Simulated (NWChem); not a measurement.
```
               SMILES    formula       geometry optimised at
-  ------------------  ---------  --------------------------
A  [SiH3][Si@H]1N=CO1   CH5NOSi2  B3LYP/6-31G* (spherical d)
B      O=C1OC[Si@H]1F  C2H3FO2Si               PBE0/def2-SVP
C           OC[SiH2]F    CH5FOSi               PBE0/def2-SVP
D           O[SiH2]CF    CH5FOSi               PBE0/def2-SVP
```

Rank by dipole moment, lowest first, as NWChem gives it at LDA (Slater exchange, VWN5)/def2-TZVP. Flexible species stand in one conformer each, which need not be the lowest.

D (0.49 D), A (1.57 D), C (2.40 D), B (3.68 D)
